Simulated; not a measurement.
Input (B2PLYP/def2-TZVPD):

Input:
```yaml
crystal:
  periodic: [false, false, false]
  atoms:
    - {symbol: N, position_ang: [-0.02699966, 0.15274597, -1.17841921]}
    - {symbol: N, position_ang: [0.06098592, -0.33245251, -0.09505232]}
    - {symbol: O, position_ang: [-0.02973799, 0.15724322, 1.11428760]}
basis:
  gaussian:
    orbitals: def2-TZVPD
hamiltonian:
  xc: {name: B2PLYP}
total_charge: -1
magnetization: {spin_polarized: true, initial_magnetization: 1}
correlation: {electrons: outside_noble_gas}
```

End of the output:

```
integrals: 0.08 GiB planned
733 factors; integrals over basis functions are off by at most 1.1e-3 eV
mean field: 0.42 GiB planned
mean field evaluation 1: about -5014.6170 eV, gradient 2.7e1 eV
mean field evaluation 2: about -5014.6952 eV, gradient 2.7e1 eV
mean field evaluation 4: about -5017.6245 eV, gradient 5.8e0 eV
mean field evaluation 8: about -5017.7994 eV, gradient 5.3e-1 eV
mean field evaluation 16: about -5017.8139 eV, gradient 1.6e-2 eV
mean field -5017.81388334 eV, -184.4012590162 hartree, gradient 9.5e-6 eV, S^2 0.764257; 0 other end points of the search recorded, 0 dependent functions left out
3 core orbitals not correlated
reference -5017.81400975 eV, -184.4012636619 hartree; 9, 8 occupied and 102, 103 virtual orbitals, 733 factors
second order -21.75328506 eV of doubles, -0.00000000 eV of singles
Total energy: -5023.68739672 eV, -184.6171066517 hartree
```
